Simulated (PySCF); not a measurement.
Identify the unknown among the candidates.

All candidates are C6H12O.

| technique | computed result |
| --- | --- |
| Polarisability | 76.1 au [B3LYP/def2-SVPD] |
| 1H NMR | chemical shifts (computed TMS as zero) by class: 3.44 (1 H), 3.11 (3 H), 1.81 (2 H), 1.60 (2 H), 1.47 (2 H), 1.31 (2 H) ppm [GIAO PBE0/pcSseg-1] |
| UV, first state | lowest singlet excitation: 6.59 eV (188 nm, f = 0.013) [TDDFT B3LYP/def2-SVPD] |
| 13C NMR | chemical shifts (computed TMS as zero) by class: 82.5 (1 C), 56.5 (1 C), 36.5 (2 C), 28.9 (2 C) ppm [GIAO PBE0/pcSseg-1] |
| XPS | C1s 290.3 (×2), C1s 290.4 (×2), C1s 291.6, C1s 292.0, O1s 538.0 eV [ΔSCF SCAN, pcX-2 on the ionised atom, pcseg-1 elsewhere, spin-free X2C] |
| Couplings | largest of the computed one-bond spin–spin couplings (means over like bonds): 13C–1H +145.4, 13C–1H +144.3 (×3), 13C–1H +135.5 (×2), 13C–1H +135.1 (×2), 13C–1H +134.8 (×2), 13C–1H +134.5 (×2), 13C–13C +38.7 (×2), 13C–13C +34.7 (×2) Hz [B3LYP/pcJ-1, spin–dipole term left out] |
| Triplet | lowest triplet excitation (Tamm–Dancoff): 6.48 eV [TDA B3LYP/def2-SVPD] |
| UV, strongest line | among the 10 lowest singlet transitions: S9 at 8.31 eV (149 nm, f = 0.032) [TDDFT B3LYP/def2-SVPD] |
| Rotational structure | rotational constants A, B, C: 5.447, 1.853, 1.549 GHz [PBE0-D3(BJ)/def2-SVP] |
| Valence photoelectron | vertical ionisation energy: 9.30 eV [ΔSCF B3LYP/def2-SVPD] |

Electronic properties: PySCF, gas phase, density fitting. Levels stand in brackets. The structure is a single PBE0-D3(BJ)/def2-SVP conformer in the gas phase; no vibrational or solvent corrections. NMR values are class means; diastereotopic atoms form classes of their own.

**Question.** Which candidate is it?
A. `CO/C=C/C(C)C`
B. `COC1CCCC1`
C. `CO/C=C\C(C)C`
D. `C/C=C(/C)COC`

**Answer.** B. It is `COC1CCCC1`. Numbering: `[CH3:1][O:2][CH:3]1[CH2:4][CH2:5][CH2:6][CH2:7]1`. Its formula, C6H12O, gives 1 degree of unsaturation: 1 ring and 0 π bonds in the structure found. 6 carbons fall into 4 classes; from least to most shielded: ring sp3 carbon bound to oxygen [C3] (82.5 ppm), methoxy carbon [C1] (56.5 ppm), ring CH2 carbon [C4/C7] (36.5 ppm, 2 C), ring CH2 carbon [C5/C6] (28.9 ppm, 2 C, up to 2.2 ppm apart in this geometry). Hydrogen classes from least to most shielded: 1 H on an sp3 carbon bound to oxygen, C3 (3.44 ppm), 3 H on a methoxy carbon, C1 (3.11 ppm, a mean of values up to 0.7 ppm apart in this geometry), 2 H on 2 ring CH2 carbons, C4/C7 (1.81 ppm), 2 H on 2 ring CH2 carbons, C5/C6 (1.60 ppm), 2 H on 2 ring CH2 carbons, C4/C7 (1.47 ppm, a mean of values up to 0.5 ppm apart in this geometry), 2 H on 2 ring CH2 carbons, C5/C6 (1.31 ppm). The couplings run between: +145.4 Hz, sp3 carbon bound to oxygen [C3] and its hydrogen; +144.3 Hz, methoxy carbon [C1] and its hydrogen (with 2 like pairs); +135.5 Hz, ring CH2 carbon [C5] and its hydrogen (with 1 like pair); +135.1 Hz, ring CH2 carbon [C4] and its hydrogen (with 1 like pair); +134.8 Hz, ring CH2 carbon [C4] and its hydrogen (with 1 like pair); +134.5 Hz, ring CH2 carbon [C5] and its hydrogen (with 1 like pair); +38.7 Hz, sp3 carbon bound to oxygen [C3] and ring CH2 carbon [C4] (with 1 like pair); +34.7 Hz, ring CH2 carbon [C4] and ring CH2 carbon [C5] (with 1 like pair). The core levels belong to: C1s 290.3 eV, ring CH2 carbon [C4/C7]; C1s 290.4 eV, ring CH2 carbon [C5/C6]; C1s 291.6 eV, sp3 carbon bound to oxygen [C3]; C1s 292.0 eV, methoxy carbon [C1]; O1s 538.0 eV, ether oxygen [O2]. One atom of each topological class was ionised and stands for its class. The first electron is taken from the HOMO, whose largest Löwdin shares are 0.55 on the ether oxygen, 0.09 on the methoxy carbon, 0.09 on the sp3 carbon bound to oxygen and 0.08 on a ring CH2 carbon. The optimised geometry has point group C1 and is an asymmetric top.

The others, at the same levels:
- `CO/C=C/C(C)C` fails: its computed core binding energies are C1s 289.6, C1s 290.3 (×2), C1s 290.6, C1s 291.5, C1s 292.4, O1s 538.9 eV and smallest rotational constant is 1.134 GHz (against 1.549 GHz).
- `C/C=C(/C)COC` fails: its computed core binding energies are C1s 290.0, C1s 290.1, C1s 290.5, C1s 290.7, C1s 291.8, C1s 291.9, O1s 538.1 eV, rotational constant A is 3.321 GHz (against 5.447 GHz) and smallest rotational constant is 1.457 GHz (against 1.549 GHz).
- `CO/C=C\C(C)C` fails: its computed core binding energies are C1s 289.5, C1s 290.1 (×2), C1s 290.3, C1s 291.4, C1s 292.4, O1s 538.7 eV and smallest rotational constant is 1.174 GHz (against 1.549 GHz).

Each candidate is one conformer, not necessarily the lowest. The conformers computed, where there is a choice (atom-mapped SMILES and torsion angles):
- `[CH3:1][O:2]/[CH:3]=[CH:4]/[CH:5]([CH3:6])[CH3:7]`: C1–O2–C3–C4 0°, C3–C4–C5–C6 -118°
- `[CH3:1]/[CH:2]=[C:3](/[CH3:4])[CH2:5][O:6][CH3:7]`: C2–C3–C5–O6 -125°, C3–C5–O6–C7 69°
- `[CH3:1][O:2]/[CH:3]=[CH:4]\[CH:5]([CH3:6])[CH3:7]`: C1–O2–C3–C4 -171°, C3–C4–C5–C6 119°

The conformers of `COC1CCCC1` aren't listed.

Timing: 11 timed runs behind this (inputs of 19 atoms) took 23 to 99 s of wall time each (median 64 s), on one thread (processor not recorded). For example: PBE0/pcSseg-1 NMR shielding, 23 s; PBE0-D3(BJ)/def2-SVP geometry optimisation (4 runs), 40 to 80 s each; B3LYP/pcJ-1 indirect spin-spin coupling, 90 s; TDDFT B3LYP/def2-SVPD, 99 s. This isn't a like-for-like benchmark.
